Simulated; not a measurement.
Results of a calculation; reference values are marked as such.
Task: Valence configurations of At II. Level of theory: scalar-relativistic Kohn-Sham, PBE, spin-polarised, spherical densities, finite nucleus; open shells are filled with parallel spins first (spin-orbit coupling, left out, can overturn this in heavy ions); Fermi nuclear charge, rms radius 5.5391 fm (a radial shooting solver on a logarithmic mesh with Libxc functionals). Order these by energy: [Xe] 4f13.5 5d10 6s2 6p4.5; [Xe] 4f14 5d10 6s1 6p5; [Hg] 6p4; [Xe] 4f13 5d10 6s1 6p6; [Xe] 4f12 5d10 6s2 6p6; [Xe] 4f13 5d10 6s2 6p5; [Xe] 4f14 5d9 6s2 6p5.

Result: From the lowest, in eV above it: [Hg] 6p4 0.000; [Xe] 4f14 5d10 6s1 6p5 13.529; [Xe] 4f14 5d9 6s2 6p5 36.140; [Xe] 4f13.5 5d10 6s2 6p4.5 97.271; [Xe] 4f13 5d10 6s2 6p5 199.38; [Xe] 4f13 5d10 6s1 6p6 213.90; [Xe] 4f12 5d10 6s2 6p6 418.42. NIST lists [Hg] 6p4 as the ground configuration; this level of theory agrees among the configurations tried. The energies are those of spherical high-spin densities, not of single terms.

Timing: 7 timed runs behind this took 0.38 to 0.4 s of wall time each (median 0.4 s), on one thread (processor not recorded).
